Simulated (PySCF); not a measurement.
**A survey of ¹⁹F NMR shifts**

PySCF 2.14.0 with density-fitted response routines calculation with geometry: GFN2-xTB and NMR shieldings at PBE0/pcSseg-1/GIAO; non-relativistic, isolated molecule, one conformer, averaged over atoms made equivalent by symmetry, fast rotation or ring inversion.

Shieldings were converted by a linear fit to measured shifts: ¹⁹F: δ = 146.13 − 0.903σ +14.6 on sp3 carbon (rms 6.0 ppm, 223 shifts, 7.0 ppm with the 5 outliers that the fit left out vs CFCl3, solution or neat liquid). A few per cent of atoms miss by over 2 rms, more outside the fitted compound classes.

Match the shifts 12.6, -68.9, -83.6, -110.0 ppm to `C[C@H]1C=C(F)C1`, `C=C[C@@]1(OC=O)C=C[C@H](F)O1`, `N#Cc1coc(C(=O)F)c1`, `CP(C)C(F)(F)F`.

## Answers

12.6: N#Cc1coc(C(=O)F)c1 (fluorine bonded to C); -68.9: CP(C)C(F)(F)F (fluorine of a CF3 group); -83.6: C[C@H]1C=C(F)C1 (vinylic fluorine); -110.0: C=C[C@@]1(OC=O)C=C[C@H](F)O1 (fluorine on an sp3 carbon).

Run times: 4 timed runs behind this (PBE0/pcSseg-1 NMR shielding; inputs of 12 to 18 atoms) needed 38 to 97 s of wall time each, on one thread of AMD EPYC or Arm Neoverse V1 (where recorded). Some hosts were shared, so the times are rough.
